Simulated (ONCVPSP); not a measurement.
Before and after: ONCV potential for No (Z = 102)

* Element: No
* Generator: ONCVPSP 4.0.1
* Type: optimised norm-conserving Vanderbilt (ONCV)
* Functional: PBE
* Relativity: scalar-relativistic
* Frozen core: [Xe] 4f14 5d10
* Valence charge: 24
* Reference configuration: 5f14 6s2 6p6 (charge +2)
* Partial waves: 6s: rc 1.20 bohr, ncon 4, nbas 7, qcut 4.5 1/bohr, 2 projectors, debl 2.1 Ha; 6p: rc 1.85 bohr, ncon 4, nbas 8, qcut 8.9 1/bohr, 2 projectors, debl 0.3 Ha; d scattering state at 0.3 Ha: rc 1.45 bohr, ncon 4, nbas 8, qcut 6.2 1/bohr, 2 projectors, debl 1.5 Ha; 5f: rc 0.85 bohr, ncon 4, nbas 7, qcut 14.8 1/bohr, 2 projectors, debl 0.4 Ha
* Local potential: polynomial inside 0.55 bohr (lpopt 5, dvloc0 2 Ha)
* Core correction: polynomial model core, fcfact 0.35

In the s channel the program set the typed energies aside and used -2.913, 0.250 Ha. In the p channel the program set the typed energies aside and used -1.498, 0.250 Ha. In the d channel the program set the typed energies aside and used 0.050, 1.550 Ha. In the f channel the program set the typed energies aside and used -0.769, 0.250 Ha.

All-electron outer shells of the reference configuration (PBE, scalar-relativistic, ld1.x):

```
shell  level (eV)  outermost node (bohr)  outermost maximum (bohr)
   6p      -40.75                   0.73                      1.35
   5f      -20.93                   0.36                      0.79
```

Change: reference 5f14 6s2 6p6 7s2; wave 6s: rc 1.20 bohr, ncon 4, nbas 7, qcut 4.5 1/bohr, 2 projectors, debl 2.1 Ha becomes 6s+7s: rc 1.20 bohr, ncon 4, nbas 7, qcut 4.5 1/bohr, 2 projectors. In the p channel the program set the typed energies aside and used -0.941, 0.250 Ha.

Cutoffs: the cutoffs (Ha) at which the residual kinetic energy of the hardest occupied pseudo-wave falls to 1 and 0.1 mHa per electron; they do not see the model core or the augmentation charge, which bear on the density cutoff. Errors are all-electron minus pseudo energies relative to the spin-unpolarised reference configuration.

What does the change do?

The potential gets neither clearly harder nor softer (105 Ha and 242 Ha → 105 Ha and 242 Ha); both files keep a bound ghost (d, p, s); the number of tests with a reliable result goes from 4 to 3.

| quantity | base | changed |
| --- | --- | --- |
| cutoff, loose | 105 Ha | 105 Ha |
| cutoff, tight | 242 Ha | 242 Ha |
| loose cutoff by channel | s 79 Ha, p 22 Ha, f 105 Ha | s 79 Ha, p 22 Ha, f 105 Ha |
| bound ghosts | s, p, d | s, p, d |
| GHOST(+) flags under 300 eV | p at 85.5 eV | p at 91.4 eV |
| tests with a reliable result | 4 of 4 | 3 of 4 |
| s: phases at 1.22 bohr within 0.05 rad from the reference energy up to (Ha; the scan ends near 5) | to the end of the scan | to the end of the scan |
| p: phases at 1.88 bohr within 0.05 rad from the reference energy up to (Ha; the scan ends near 5) | 2.5 | 2.8 |
| d: phases at 1.47 bohr within 0.05 rad from the reference energy up to (Ha; the scan ends near 5) | to the end of the scan | to the end of the scan |
| f: phases at 0.86 bohr within 0.05 rad from the reference energy up to (Ha; the scan ends near 5) | to the end of the scan | to the end of the scan |
| rms error of d²Exc/dni dnj with the model core, mHa | 0.68 | 0.50 |

 A true bound ghost makes a file unfit for plane-wave use even where its test errors are small: the radial tests pick states by their node count and pass the ghost by.

Of two timed runs behind this, the shorter took 5.8 s of wall time and the longer 6.2 s, on one thread (processor not recorded).
